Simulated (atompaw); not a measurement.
## Building the PAW (atompaw) potential for Ta (Z = 73) (PBE, scalar-relativistic).

* Element: tantalum (Ta)
* Generator: atompaw 4.2.0.5
* Type: PAW
* Functional: PBE
* Relativity: scalar-relativistic
* Frozen core: [Xe] 4f14
* Valence charge: 5
* Reference configuration: 5d3 6s1.5 6p0 (charge +0.5)
* Partial waves: 6s (bound): rc 2.00 bohr; 6s channel at 0.9 Ry: rc 2.90 bohr; 6p (bound, empty): rc 2.90 bohr; 6p channel at 0.35 Ry: rc 2.90 bohr; 5d (bound): rc 2.45 bohr; 5d channel at 0.05 Ry: rc 2.90 bohr
* Local potential: vpsmatchnc scheme with l = 3 at 0.5 Ry, radius 2.80 bohr
* Core correction: smooth core density matched at 1.55 bohr
* Augmentation charge: sinc compensation charge, radius 2.70 bohr; PAW radius 2.90 bohr; waves and projectors: custom rrkj gramschmidtortho

Task: Does the generator finish with these settings?

Result: No. atompaw 4.2.0.5 stopped with "atompaw: The overlap operator has at least one negative eigenvalue!": the overlap operator built from these waves and projectors is not positive definite.

Time and hardware: the atompaw run behind this lasted 48 s of wall time on one thread (processor not recorded).
